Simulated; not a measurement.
`N=C([SiH3])S[SiH3]` + `OB(Cl)CF` → `FCB(Cl)O[SiH3]` + `N=C([SiH3])S`  (ligand exchange at the Si–S bond)

Gas-phase electronic energies from the program, PBE0-D4/def2-TZVP geometries. CCSD(T)/CBS is the MP2 limit (def2-TZVPP, def2-QZVPP) plus CCSD(T) − MP2 in def2-TZVPP, frozen cores. One conformer a species, not always the lowest.

```csv
species,CCSD(T)/CBS(def2) energy (Eh)
`N=C([SiH3])S[SiH3]`,-1072.88203
`OB(Cl)CF`,-699.48474
`FCB(Cl)O[SiH3]`,-989.80274
`N=C([SiH3])S`,-782.58321
```

Problem. Work out ΔE.

Solution. ΔE = (-989.80274) + (-782.58321) − (-1072.88203) − (-699.48474) = -0.01918 Eh = -50.4 kJ/mol.

Largest T1 diagnostic among the species: 0.014.

From PBE to PBE0 (25 % exact exchange), in def2-TZVPP and without D4, ΔE moves by −4.9 kJ/mol. The D4 term adds +5.0 kJ/mol with B3LYP and +2.7 kJ/mol with PBE0; it sums over pairs of atoms, weighted by their polarisabilities, and B3LYP, whose exchange is more repulsive, gets the larger term.

B3LYP here is the variant with VWN-RPA as its local correlation; programs differ in this.

Wall times of runs on species here (8 to 12 atoms): PBE0-D4/def2-TZVPP single point (4 runs), 3 to 4.7 s each; CCSD(T)/def2-TZVPP single point (4 runs), 66 s to 4.1 min each. They ran on 2 to 4 threads of various AMD EPYC and Arm Neoverse processors. The hosts were shared, so the times are rough. The program was a development build.
